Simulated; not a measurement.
Someone proposes this structure and relaxes it. Tetrasilane, multiplicity 3.

```xyz
14

Si     2.0761    -0.8802     0.8615
Si     1.0914     1.1296     0.2690
Si    -0.7213     0.7944    -1.1600
Si    -2.3699    -0.5505    -0.2780
H      3.2926    -0.7573     1.7289
H      1.1751    -1.7167     1.6320
H      2.5312    -1.6271    -0.2672
H      2.1234     1.9978    -0.3207
H      0.6284     1.8759     1.4674
H     -0.2391     0.1489    -2.3979
H     -1.2839     2.0534    -1.6082
H     -2.8236     0.0610     1.0382
H     -3.5937    -0.7093    -1.0535
H     -1.8868    -1.8199     0.0884
```
Charge 0, spin multiplicity 3.

Task: Describe the outcome of relaxing it with PBE0/def2-TZVP, unrestricted.

Result: After 56 energy evaluations the energy has fallen by 64.9 kcal/mol and it ends as a complex of H5Si2 + H5Si2 (closest contact H9···H11 3.2 Å), SMILES [SiH2][SiH3].[SiH2][SiH3]. Against the intended bonding: No longer counted as bonds: Si2–Si3 (2.33 → 3.79 Å). The end point (C1): very flat minimum (lowest mode 13 cm⁻¹; its symmetry is not resolved).

Final geometry:
```xyz
14

Si     1.7567    -0.6053     0.8365
Si     2.2968     1.5889     0.2684
Si    -1.0082     0.5379    -1.2494
Si    -2.4354    -0.9862    -0.2225
H      2.9524    -1.2019     1.4970
H      0.6037    -0.6903     1.7754
H      1.4431    -1.4208    -0.3671
H      3.4457     2.1308     1.0480
H      1.1826     2.5746     0.2747
H     -0.4859     0.1108    -2.5756
H     -1.5367     1.9267    -1.3305
H     -2.7706    -0.4896     1.1379
H     -3.7012    -1.1794    -0.9840
H     -1.7431    -2.2963    -0.1090
```

At this level the state lies 71.1 kcal/mol above the end found at multiplicity 1. At the end point <S²> = 2.01. Which piece holds the spin is not read from the run. Distances between the pieces and their soft modes are only loosely converged. Bonds are judged by distance (1.2 times the sum of covalent radii, 1.32 for bridging hydrogen, 1.5 where pieces are held stiffly; atoms across a flat four-ring of two O, N, S or halogen bridges, and doubly bridged s-block atoms, are not joined).

The first relaxation and Hessian took very roughly 30 core-minutes.
